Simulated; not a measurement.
All-electron atom: Ta LII in [Ar] 3d4.

Method: Dirac Kohn-Sham, PW91, spin-unpolarised, spherical densities, finite nucleus; open shells are shared between the two j in proportion to 2j + 1; Fermi nuclear charge, rms radius 5.3507 fm; computed with a radial shooting solver on a logarithmic mesh with Libxc functionals.

Energy parts (hartree):
| part | energy |
|---|---|
| total | -13288.6937 |
| kinetic | 15150.1594 |
| electron-nucleus | -30158.2233 |
| Hartree | 1918.8196 |
| exchange-correlation | -199.4494 |

Orbitals (lengths in bohr, moments of r in powers of bohr; r(90%) holds 90 % of the orbital's charge):
orbital	occ.	eigenvalue (hartree)	r(90%)	<r^2>
1s1/2	2	-2592.033	0.0340	0.0004787
2s1/2	2	-541.7948	0.121	0.007225
2p1/2	2	-524.0227	0.107	0.005161
2p3/2	4	-476.8073	0.117	0.006327
3s1/2	2	-201.7271	0.284	0.04321
3p1/2	2	-194.5336	0.274	0.03911
3p3/2	4	-183.0211	0.291	0.04432
3d3/2	1.6	-172.0848	0.259	0.03315
3d5/2	2.4	-169.4459	0.264	0.03454

The highest occupied level is 3d5/2 at -4610.9 eV. The density falls to 0.001 e/bohr^3 at r = 0.62 bohr.

The calculation behind this took 0.05 s on one thread (processor not recorded).
